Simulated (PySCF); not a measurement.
C$_{2}$H$_{7}$OS (SMILES CS(C)=[OH+]), charge +1, singlet, geometry from GFN2-xTB.

Input for PySCF:
```python
from pyscf import gto, scf, dft

mol = gto.Mole()
mol.atom = '''
    C     1.40171610   -0.75481551   -0.13144872
    S    -0.02631153    0.13107076    0.51316754
    C    -1.33721783   -0.83710786   -0.25086280
    O    -0.02031928    1.38387242   -0.48762225
    H     2.30606292   -0.23659248    0.17712055
    H     1.41064987   -1.75703652    0.28732886
    H     1.35483657   -0.79600116   -1.21589801
    H    -1.19383558   -0.87257702   -1.32701691
    H    -2.29439263   -0.37481498   -0.02345354
    H    -1.32246003   -1.83915389    0.16816870
    H    -0.06431200    2.25960481   -0.08208314
'''
mol.basis = 'sto-3g'
mol.charge = 1
mol.verbose = 4
mol.build()

mf = dft.RKS(mol)
mf.xc = 'blyp'
mf.kernel()
```

### Question
Estimate the HOMO-LUMO gap that BLYP/STO-3G (PySCF) returns for this input.

### Answer
6.41 eV

### Question
Predict the HOMO energy from BLYP/STO-3G.

### Answer
-10.35 eV

### Question
Predict the nuclear repulsion energy from BLYP/STO-3G.

### Answer
192.7041 Eh

### Question
Estimate the number of basis functions that BLYP/STO-3G returns for this input.

### Answer
31

### Question
What total energy does BLYP/STO-3G give?

### Answer
-547.0505 Eh
